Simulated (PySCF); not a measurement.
Species: C7H10O (charge +1 and doublet state).
Atom-mapped SMILES: `[CH3:1][C+:2]1[CH:3][CH2:4][CH2:5][CH2:6][C:7]1=[O:8]` (hydrogens: H9, H10, H11 on C1; H12 on C3; H13, H14 on C4; H15, H16 on C5; H17, H18 on C6)

Geometry (GFN2-xTB, Å), atoms numbered from 1 in this order:
```xyz
18
C7H10O angstrom
C      2.4767   -0.1190   -0.2114
C      1.0081    0.0531   -0.1589
C      0.3255    1.2103   -0.2116
C     -1.1326    1.3341   -0.4303
C     -1.8361    0.0182   -0.0970
C     -1.1017   -1.1605   -0.7014
C      0.2760   -1.2488   -0.0378
O      0.7114   -2.2208    0.4809
H      2.7837   -0.8188    0.5699
H      2.7940   -0.5655   -1.1575
H      2.9828    0.8398   -0.1202
H      0.8658    2.1386   -0.0619
H     -1.2921    1.5882   -1.4856
H     -1.5339    2.1653    0.1526
H     -1.9123   -0.1026    0.9858
H     -2.8501    0.0413   -0.5068
H     -0.9706   -1.0357   -1.7794
H     -1.6034   -2.1109   -0.5058
```

The hyperfine couplings belong to this conformer and change with its torsions.

Computed with UKS B3LYP, pcH-1 on C H O, non-relativistic, mean-field spin-orbit, GIAO in PySCF. The structure is a single GFN2-xTB conformer in the gas phase; no vibrational or solvent corrections. The geometry wasn't refined by DFT: couplings that depend on bond lengths, twists or pyramidal angles can differ widely from those at the functional's own minimum, by a factor of two or more for some ions and for spin on atoms past the first row. The SCF solution wasn't tested for stability.

Where do the isotropic ENDOR lines of C7, C6, C2, C1, C4, H12, H9/H10/H11, H15/H16, H13/H14 and H17/H18 fall at 331.7 mT, to first order?

ν± = |νn ± a/2|, one line for each electron-spin manifold; νn = |g_N| × 7.62259 MHz/T × B.

```json
{"nuclei": "C7", "isotope": "13C", "g_N": "1.4048", "νn (MHz)": "3.55", "a_iso (MHz)": "-50.29", "lower line (MHz)": "21.59", "upper line (MHz)": "28.70"}
{"nuclei": "C6", "isotope": "13C", "g_N": "1.4048", "νn (MHz)": "3.55", "a_iso (MHz)": "29.79", "lower line (MHz)": "11.34", "upper line (MHz)": "18.45"}
{"nuclei": "C2", "isotope": "13C", "g_N": "1.4048", "νn (MHz)": "3.55", "a_iso (MHz)": "29.19", "lower line (MHz)": "11.04", "upper line (MHz)": "18.14"}
{"nuclei": "C1", "isotope": "13C", "g_N": "1.4048", "νn (MHz)": "3.55", "a_iso (MHz)": "-5.09", "lower line (MHz)": "1.01", "upper line (MHz)": "6.10"}
{"nuclei": "C4", "isotope": "13C", "g_N": "1.4048", "νn (MHz)": "3.55", "a_iso (MHz)": "-4.80", "lower line (MHz)": "1.15", "upper line (MHz)": "5.95"}
{"nuclei": "H12", "isotope": "1H", "g_N": "5.5857", "νn (MHz)": "14.12", "a_iso (MHz)": "41.19", "lower line (MHz)": "6.47", "upper line (MHz)": "34.72"}
{"nuclei": "H9/H10/H11", "isotope": "1H", "g_N": "5.5857", "νn (MHz)": "14.12", "a_iso (MHz)": "38.11", "lower line (MHz)": "4.93", "upper line (MHz)": "33.18"}
{"nuclei": "H15/H16", "isotope": "1H", "g_N": "5.5857", "νn (MHz)": "14.12", "a_iso (MHz)": "36.04", "lower line (MHz)": "3.90", "upper line (MHz)": "32.14"}
{"nuclei": "H13/H14", "isotope": "1H", "g_N": "5.5857", "νn (MHz)": "14.12", "a_iso (MHz)": "24.51", "lower line (MHz)": "1.87", "upper line (MHz)": "26.38"}
{"nuclei": "H17/H18", "isotope": "1H", "g_N": "5.5857", "νn (MHz)": "14.12", "a_iso (MHz)": "4.26", "lower line (MHz)": "11.99", "upper line (MHz)": "16.25"}
```

The rows for 13C, of low natural abundance, apply to labelled samples.

Which pairs are centred on the nuclear Larmor frequency, and which on half the coupling?

Centred on νn, since |a| < 2νn: C1, C4, H13/H14 and H17/H18. Centred on |a|/2 and split by 2νn: C7, C6, C2, H12, H9/H10/H11 and H15/H16.

At what field would the lower line of C6 fall to zero frequency?

Where νn = |a|/2, that is B = 14.90 MHz/(1.4048 × 7.62259 MHz/T) = 1390 mT, as far as first order holds there.

Means are taken over nuclei equivalent by connectivity, which assumes that they swap fast. The three 1H nuclei of mean +38.1 MHz run from 21.0 to 46.8 MHz in the frozen geometry. The 1H value of +36.0 MHz is a mean of couplings from -1.0 to 73.1 MHz in this one geometry, not an average over conformers. The 1H value of +4.3 MHz is a mean of couplings from -14.8 to 23.3 MHz in this one geometry, not an average over conformers.

The Mulliken spin populations are largest on O8 (+0.36), C2 (+0.25), C3 (+0.15) and C6 (+0.12).

The SMILES draws the unpaired electron on C3; the largest computed Mulliken spin population is on O8 (0.36 against 0.15).

The PySCF run behind this (18 atoms in its input) took 2.4 min of wall time on one thread of Arm Neoverse N1, with a peak memory of 1.1 GiB. The host was shared with other jobs.
